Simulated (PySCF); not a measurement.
A GIAO shielding run with PySCF 2.14.0 with density-fitted response routines (density fitting, non-relativistic, gas phase) on SMILES C(C)[S][AlH][CH3], C3H9AlS:

```
$ OMP_NUM_THREADS=1 python probes_run.py task.json out

{"job": {"kind": "nmr", "xc": "HF", "basis": "pcSseg-1", "pop": false}, "charge": 0, "multiplicity": 1}
C     -2.449855    -0.142275    -0.109564
C     -1.633722    -0.302221     1.156494
S     -0.046290    -1.188306     0.877603
Al     1.302166     0.451786     0.367299
C      3.147996     0.022168    -0.095667
H     -3.426010     0.318539     0.113558
H     -1.930176     0.501496    -0.836311
H     -2.629245    -1.114800    -0.591193
H     -1.431346     0.673397     1.623521
H     -2.173395    -0.908433     1.899441
H      0.679262     1.915764     0.431564
H      3.726228     0.911638    -0.391207
H      3.188820    -0.700713    -0.927271
H      3.667561    -0.447972     0.756275
```

Hardware: 1 thread of an Arm Neoverse V1, shared host.

(1) How large is the calculation?

(2) How long does it take, and how much memory does it need?

(3) And these other runs on the same molecule and hardware: GIAO shielding at B3LYP/pcSseg-1; GIAO shielding at B97-D/pcSseg-1; GIAO shielding at BLYP/pcSseg-1; GIAO shielding at BP86/pcSseg-1; GIAO shielding at KT2/pcSseg-1; GIAO shielding at KT3/pcSseg-1?

## Answers

(1) 56 electrons, 144 basis functions and 793 auxiliary functions.

(2) 8.4 s of wall time, with 10 SCF cycles and 7 response iterations; peak memory 0.73 GiB. Times on a shared host scatter by some tens of per cent.

(3) B3LYP/pcSseg-1: 144 functions, 18 s; B97-D/pcSseg-1: 144 functions, 18 s; BLYP/pcSseg-1: 144 functions, 18 s; BP86/pcSseg-1: 144 functions, 18 s; KT2/pcSseg-1: 144 functions, 18 s; KT3/pcSseg-1: 144 functions, 19 s.
